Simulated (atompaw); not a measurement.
**What one change does to a pseudopotential (Fr (Z = 87), PAW (atompaw))**

- Element: francium
- Generator: atompaw 4.2.0.5
- Type: PAW
- Functional: PBE
- Relativity: scalar-relativistic
- Frozen core: [Xe] 4f14 5d10
- Valence charge: 9
- Reference configuration: 6s2 6p6 7s1 7p0
- Partial waves: 6s (bound): rc 3.00 bohr; 7s (bound): rc 3.00 bohr; 6p (bound): rc 3.00 bohr; 7p (bound, empty): rc 3.00 bohr; 6d channel at 0.2 Ry: rc 3.00 bohr
- Local potential: bessel scheme, radius 1.95 bohr
- Core correction: smooth core density matched at 2.90 bohr
- Augmentation charge: sinc compensation charge, radius 2.40 bohr; PAW radius 3.00 bohr; waves and projectors: custom polynom vanderbiltortho

All-electron outer shells of the reference configuration (PBE, scalar-relativistic, ld1.x):

```json
{"shell": "5d", "level (eV)": "-57.62", "outermost node (bohr)": "0.47", "outermost maximum (bohr)": "0.90"}
{"shell": "6s", "level (eV)": "-28.45", "outermost node (bohr)": "0.88", "outermost maximum (bohr)": "1.58"}
{"shell": "6p", "level (eV)": "-12.21", "outermost node (bohr)": "1.01", "outermost maximum (bohr)": "1.93"}
{"shell": "7s", "level (eV)": "-2.17", "outermost node (bohr)": "2.12", "outermost maximum (bohr)": "4.58"}
{"shell": "7p", "level (eV)": "-0.61", "outermost node (bohr)": "2.81", "outermost maximum (bohr)": "7.00"}
```

Change: wave 7s (bound): rc 3.00 bohr becomes 7s (bound): rc 2.18 bohr.

Cutoffs: the cutoffs (Ry, on a coarse ladder) from which the occupation-weighted sum of valence levels, in a spherical-Bessel basis at the reference potential, stays within 10 and 1 mRy of its value at 400 Ry; they do not see the model core or the augmentation charge, which bear on the density cutoff.

**Question.** What does the change do?

**Answer.** The potential gets neither clearly harder nor softer (8 Ry and 15 Ry → 8 Ry and 15 Ry); a bound ghost appears in s, which as a rule spoils a file.

```tsv
quantity	base	changed
cutoff, loose	8 Ry	8 Ry
cutoff, tight	15 Ry	15 Ry
bound ghosts	none	s
s: phases at 3.00 bohr within 0.05 rad from the reference energy up to (Ry; the scan ends near 5)	3.9	to the end of the scan
p: phases at 3.00 bohr within 0.05 rad from the reference energy up to (Ry; the scan ends near 5)	2.2	2.2
d: phases at 3.00 bohr within 0.05 rad from the reference energy up to (Ry; the scan ends near 5)	2.4	2.4
lowest overlap eigenvalue by channel	s 0.40, p 0.80, d 0.96	s 0.28, p 0.80, d 0.96
```

 A true bound ghost makes a file unfit for plane-wave use even where its test errors are small: the radial tests pick states by their node count and pass the ghost by. The cutoffs see the waves, projectors and local potential, not the compensation charge or the core.

Timing: two timed runs behind this took 1.7 min of wall time each, on one thread (processor not recorded).
